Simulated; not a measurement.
The numbers below are computed, except where a source is named.
All-electron atom: Bi in [Hg] 6p1 6d2 (not the ground configuration).

Code: a radial shooting solver on a logarithmic mesh with Libxc functionals. Model: scalar-relativistic Kohn-Sham, AM05, spin-polarised, spherical densities, point nucleus; open shells are filled with parallel spins first (spin-orbit coupling, left out, can overturn this in heavy ions).

Energy parts (eV):
| part | energy |
|---|---|
| total | -585570.44 |
| kinetic | 664333.35 |
| electron-nucleus | -1463721.61 |
| Hartree | 224250.71 |
| exchange-correlation | -10432.89 |

Orbitals (lengths in bohr, moments of r in powers of bohr; <r^-3> diverges for s and p1/2):
orbital,occ.,eigenvalue (eV),<r^-3>
1s up,1,-90629.49,-
1s down,1,-90629.47,-
2s up,1,-16290.66,-
2s down,1,-16290.65,-
2p up,3,-13936.85,31020
2p down,3,-13936.84,31020
3s up,1,-3937.255,-
3s down,1,-3937.243,-
3p up,3,-3265.068,7228
3p down,3,-3265.055,7228
3d up,5,-2590.307,871.0
3d down,5,-2590.294,871.0
4s up,1,-908.3012,-
4s down,1,-908.2822,-
4p up,3,-688.0788,1792
4p down,3,-688.0584,1792
4d up,5,-436.6869,191.6
4d down,5,-436.6636,191.6
4f up,7,-159.6671,39.38
4f down,7,-159.6402,39.38
5s up,1,-164.7577,-
5s down,1,-164.6980,-
5p up,3,-102.7487,345.3
5p down,3,-102.6902,345.3
5d up,5,-33.9417,24.48
5d down,5,-33.7910,24.65
6s up,1,-20.6566,-
6s down,1,-19.8009,-
6p up,1,-9.6638,33.58
6p down,0,-8.4176,35.51
6d up,2,-1.3100,0.6993
7s up,0,-2.9582,-

The highest occupied level is 6d up at -1.310 eV. The configuration is held as typed, so some empty levels lie below it. Spin moment in Bohr magnetons: 3. Summed over all electrons, <r^2> = 127.2 bohr^2, which gives a Langevin (diamagnetic) susceptibility term of -101 x 10^-6 cm^3/mol. The density falls to 0.001 e/bohr^3 at r = 5.49 bohr.

The run behind this took 0.48 s (wall time) on one thread (processor not recorded).
